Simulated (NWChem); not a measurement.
```tsv
	SMILES	formula	geometry optimised at
A	[Cl][Ga]([Br])[Cl]	GaBrCl2	PBE0/def2-SVP
B	[I][AlH][F]	AlHIF	PBE0/def2-SVP
C	[SeH]I	HSeI	PBE0/def2-SVP
D	O[SiH](F)O	SiH3O2F	PBE0/def2-SVP
```

### Question
Rank by vertical ionisation energy (ΔSCF), lowest first, as NWChem gives it at PBE/def2-SVP; def2 core potentials past Kr. Flexible species stand in one conformer each, which need not be the lowest.

### Answer
C (8.71 eV), B (10.23 eV), A (10.49 eV), D (11.30 eV)
